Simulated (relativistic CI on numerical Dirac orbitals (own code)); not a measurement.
Radial Dirac CI calculation of Db32+: levels, rates and radial parameters.

Command:

```sh
python run_levels.py task.json out
```

Input:

```
atom Db  Z=105  charge=32  electrons=73
nucleus A=268  rms_radius_fm=5.9599
hamiltonian dirac-coulomb  breit=on  qed=on  c_scale=1
orbitals kli  potential=per-configuration
slater_scale 1
correlation none
mixing on
configurations
  [Xe] 4f14 5d5
  [Xe] 4f14 5d4 5f
  [Kr] 4d10 4f14 5s2 5p5 5d6
  [Xe] 4f14 5d3 5f2
  [Kr] 4d10 4f14 5s2 5p4 5d7
  [Xe] 4f14 5d4 6s
  [Xe] 4f14 5d4 5g
  [Kr] 4d10 4f14 5s2 5p5 5d5 5f
  [Kr] 4d10 4f14 5s 5p6 5d6
  [Xe] 4f14 5d3 5f 6s
  [Xe] 4f14 5d4 6p
  [Xe] 4f14 5d3 6s2
  [Xe] 4f14 5d3 5g2
  [Kr] 4d10 4f14 5s2 5p5 5d5 5g
  [Kr] 4d10 4f14 5s 5p6 5d5 5f
  [Kr] 4d10 4f14 5p6 5d7
  [Xe] 4f14 5d3 5f 6p
  [Xe] 4f14 5d3 6s 6p
  [Xe] 4f14 5d4 6d
  [Xe] 4f14 5d3 5f 5g
  [Kr] 4d10 4f14 5s2 5p5 5d5 6s
  [Xe] 4f14 5d3 5g 6s
  [Kr] 4d10 4f14 5s2 5p4 5d6 5f
  [Xe] 4f14 5d3 6p2
  [Kr] 4d10 4f14 5s2 5p5 5d4 5f 6s
  [Kr] 4d10 4f14 5s 5p6 5d5 5g
  [Kr] 4d10 4f14 5s 5p5 5d7
  [Kr] 4d10 4f14 5s2 5p4 5d6 6s
  [Kr] 4d10 4f14 5s2 5p5 5d4 6s2
  [Xe] 4f14 5d4 6f
  [Xe] 4f14 5d4 7s
  [Xe] 4f14 5d4 7p
end
```

Hardware: one thread of Neoverse-N1, on a shared host. Rates were computed among at most 60 levels.

(1) How large is the problem, and how long does it take?

Results:

(1) 27902 determinants at the lowest M give 27902 levels; 255 SCF iterations in all; about 190 s of CPU and 2.4 GiB at the peak.
